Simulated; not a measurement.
Reactions of C3H9BS, SMILES `CC(C)BS`.

Gas-phase electronic energies from the program, PBE0-D4/def2-TZVP geometries. CBS: MP2 limit from def2 TZ/QZ plus the TZ coupled-cluster correction, frozen cores. This one scheme is used for every species. Functionals use def2-TZVPP. def2 core potentials past Kr. For In, Se outer-core shells are correlated without core-valence functions, which leaves a few kJ/mol of doubt a bond. Scalar relativity is left out up to krypton. One conformer a species, not always the lowest.

```csv
reaction,CCSD(T)/CBS(def2) (kcal/mol)
`CC(C)BS` → `CSB(C)C`,?
`CC(C)BS` + `SS` → `CSS` + `CCBS`,-1.0
`CC(C)BS` + `[NH2][InH][Cl]` → `CC(C)[NH][InH][Cl]` + `BS`,12.3
`CC(C)BS` + `[OH][AlH][Cl]` → `CC(C)[O][AlH][Cl]` + `BS`,15.9
`CC(C)BS` → `BS` + propene,31.6
`CC(C)BS` + H₂ → `BC(C)C` + H₂S,?
`CC(C)BS` + `N[SiH](O)F` → `O[SiH](F)NBS` + propane,?
`CC(C)BS` + NH₃ → `NBS` + propane,-26.9
`CC(C)BS` + `N#CC[SeH]` → `C[Se]CC#N` + `CCBS`,-3.1
`CC(C)BS` + H₂ → `CCBS` + CH₄,-16.3
```

Task: Fill in the missing values. (An estimate is asked.)

Result: Computed: `CC(C)BS` → `CSB(C)C`: -11.5 kcal/mol; `CC(C)BS` + H₂ → `BC(C)C` + H₂S: +19.9 kcal/mol; `CC(C)BS` + `N[SiH](O)F` → `O[SiH](F)NBS` + propane: -25.9 kcal/mol.

Largest T1 diagnostic: 0.015, for `BS`.

Wall-clock times of runs on species here: PBE0-D4/def2-TZVP vibrational analysis (20 runs), 0.15 s to 5.3 min each. They ran on 2 to 4 threads of various AMD EPYC and Arm Neoverse processors (where recorded), plus one NVIDIA H100 GPU for one of the runs. Some shared hosts and GPUs; development build.
